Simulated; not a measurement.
A set of 12 reactions (ligand exchange), with CCSD(T)/CBS values in kJ/mol:

```
                                                                            reaction      ΔE
                          `F[SiH](F)S[SiH2]Cl` + CH₃OH → `CO[SiH2]Cl` + `F[SiH](F)S`   -40.9
                 `[O]=[V]([OH])([OH])[Cl]` + CH₃OH → `C[O][V](=[O])([OH])[OH]` + HCl    17.2
                `C=C(Br)N[SiH3]` + `C[NH][GeH3]` → `C[N]([SiH3])[GeH3]` + `C=C(N)Br`    -4.9
                         `O=C=C([SiH3])[SiH3]` + `NBO` → `NBO[SiH3]` + `O=C=C[SiH3]`   -50.6
`[OH][Ti-]1([F])([F])[O]C=CC=[O+]1` + H₂Se → `[OH][Ti]([F])([F])[SeH]` + `O=C/C=C\O`    69.4
                                  `[OH][Y]([F])[F]` + NH₃ → `[NH2][Y]([F])[F]` + H₂O    74.2
                                           `B[SiH](C)CF` + H₂S → `B[SiH](C)S` + `CF`   -80.9
                                            `SC[SiH2]SS` + NH₃ → `N[SiH2]SS` + CH₃SH   -62.6
                                    `BCB(B)F` + `[OH][GeH3]` → `B[O][GeH3]` + `BCBF`  -172.3
                    `[OH][Al]([F])[CH2][SeH]` + HBr → `[OH][Al]([F])[Br]` + `C[SeH]`  -142.5
  `C=C(S)[SiH2][SiH3]` + `[CH2]1[NH][AlH]1` → `[SiH3][SiH2][N]1[CH2][AlH]1` + `C=CS`   -63.5
                                   `F[SiH](F)[AlH2]` + HI → `[AlH2][I]` + `F[SiH2]F`  -179.1
```

Program: an electronic-structure code. Geometries: PBE0-D4/def2-TZVP. ΔE: electronic, gas phase. CCSD(T)/CBS adds triple-zeta CCSD(T) − MP2 to the extrapolated MP2 energy (def2 sets, frozen cores). This one scheme is used for every species. DFT in def2-TZVPP. B3LYP here is the variant with VWN-RPA as its local correlation; programs differ in this. Elements past krypton have def2 core potentials. For Br, Ge, I, Se, Ti, V, Y outer-core shells are correlated without core-valence functions, which leaves a few kJ/mol of doubt a bond. Scalar relativity is left out up to krypton. One conformer a species, not always the lowest.

Question: Give the mean, mean absolute and largest difference (level minus CCSD(T)/CBS, kJ/mol) for: r2SCAN-D4, PBE0-D4, B3LYP-D4, ωB97X-V, ωB97M-V, PBE, r2SCAN, HF/def2-TZVPP, MP2/def2-TZVPP, SCS-MP2/def2-TZVPP, CCSD/def2-TZVPP, CCSD(T)/def2-TZVPP, MP2/def2-QZVPP, SCS-MP2/def2-QZVPP. (An estimate is asked.)

Answer: The calculation gave: 
| level | mean | mean absolute | largest |
| --- | --- | --- | --- |
| r2SCAN-D4 | 0.2 | 2.0 | -6.8 |
| PBE0-D4 | 2.6 | 5.8 | -14.9 |
| B3LYP-D4 | 0.0 | 2.9 | 11.5 |
| ωB97X-V | 0.8 | 2.4 | 9.2 |
| ωB97M-V | 0.1 | 2.1 | 4.4 |
| PBE | 2.7 | 8.1 | -29.7 |
| r2SCAN | -0.3 | 2.0 | -8.9 |
| HF/def2-TZVPP | -7.3 | 14.1 | -28.9 |
| MP2/def2-TZVPP | -2.0 | 5.8 | 17.5 |
| SCS-MP2/def2-TZVPP | -2.5 | 5.1 | 13.5 |
| CCSD/def2-TZVPP | -0.9 | 3.1 | -7.6 |
| CCSD(T)/def2-TZVPP | -0.2 | 1.8 | 4.5 |
| MP2/def2-QZVPP | -2.0 | 6.0 | 17.7 |
| SCS-MP2/def2-QZVPP | -2.6 | 5.3 | 13.7 |

The largest T1 diagnostic in the set is 0.032, for `[O]=[V]([OH])([OH])[Cl]` (customary mark 0.02).

CCSD(T)/CBS is a level of theory with its own doubt, and the functionals carry their triple-zeta basis error, so these figures describe this set and don't rank the functionals.

Wall times of runs on species here (2 to 13 atoms): PBE0-D4/def2-TZVPP single point (46 runs), 0.2 to 20 s each on 2 to 4 threads, plus one NVIDIA H100 GPU for 2 of the runs; r2SCAN-D4/def2-TZVPP single point (46 runs), 0.45 to 14 s each on 2 to 4 threads, plus one NVIDIA H100 GPU for 2 of the runs; wB97X-V/def2-TZVPP single point (46 runs), 0.45 to 31 s each on 2 to 4 threads, plus one NVIDIA H100 GPU for 2 of the runs; wB97M-V/def2-TZVPP single point (46 runs), 0.55 to 39 s each on 2 to 4 threads, plus one NVIDIA H100 GPU for 2 of the runs; PBE0-D4/def2-TZVP relaxation (46 runs), 0.6 s to 4.6 min each on 2 to 4 threads, plus one NVIDIA H100 GPU for 3 of the runs; PBE0-D4/def2-TZVP vibrational analysis (40 runs), 0.8 s to 9.5 min each on 2 to 4 threads, plus one NVIDIA H100 GPU for 2 of the runs. They ran on various AMD EPYC, Arm Neoverse and Intel Xeon processors (where recorded). Some hosts and some GPUs were shared, so the times are rough. The program was a development build.
